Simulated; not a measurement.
Program: an electronic-structure code. Geometries: PBE0-D4/def2-TZVP. ΔE: electronic, gas phase. CCSD(T)/CBS is the MP2 limit (def2-TZVPP, def2-QZVPP) plus CCSD(T) − MP2 in def2-TZVPP, frozen cores. DFT in def2-TZVPP. B3LYP here is the variant with VWN-RPA as its local correlation; programs differ in this. Scalar relativity is left out up to krypton. One conformer a species, not always the lowest.

Reaction (ligand exchange at a Zn–O bond): `[SiH3][O][Zn][Cl]` + dimethylamine → `C[N](C)[Zn][Cl]` + silanol

```json
{"level": "CAM-B3LYP-D4", "ΔE (kcal/mol)": "12.6"}
{"level": "ωB97M-V", "ΔE (kcal/mol)": "12.2"}
{"level": "BLYP", "ΔE (kcal/mol)": "11.9"}
{"level": "B3LYP", "ΔE (kcal/mol)": "12.8"}
{"level": "RPA@PBE/def2-TZVPP", "ΔE (kcal/mol)": "12.5"}
{"level": "CCSD/def2-TZVPP", "ΔE (kcal/mol)": "13.4"}
{"level": "HF/CBS(def2)", "ΔE (kcal/mol)": "18.9"}
{"level": "MP2/CBS(def2)", "ΔE (kcal/mol)": "12.1"}
```

(1) What does CCSD(T)/CBS give? (Estimate.)

Largest T1 diagnostic among the species: 0.015.

Answers

(1) The program gave: +13.1 kcal/mol. The listed levels differ from it by -0.5, -0.9, -1.2, -0.3, -0.6, 0.3, 5.8, -1.0 kcal/mol.

Leaving LDA and LC-ωPBE aside and taking each functional with its dispersion term where it has one, the values, not all of them listed here, spread over 4.1 kcal/mol, from revPBE-D4 to BHLYP-D4. LDA lies −2.2 kcal/mol from PBE without D4. At CCSD(T), def2-SVP lies +2.7 kcal/mol from the extrapolated value and def2-TZVPP −0.5 kcal/mol.

Wall-clock times of runs on species here (6 to 11 atoms): CCSD(T)/def2-SVP single point (2 runs), 0.4 to 1.4 s each on 2 threads; PBE0-D4/def2-TZVP vibrational analysis (4 runs), 22 s to 1.9 min each on 2 to 8 threads. They ran on Arm Neoverse V1 or Arm Neoverse V2 (where recorded). Some hosts were shared, so the times are rough. The program was a development build.
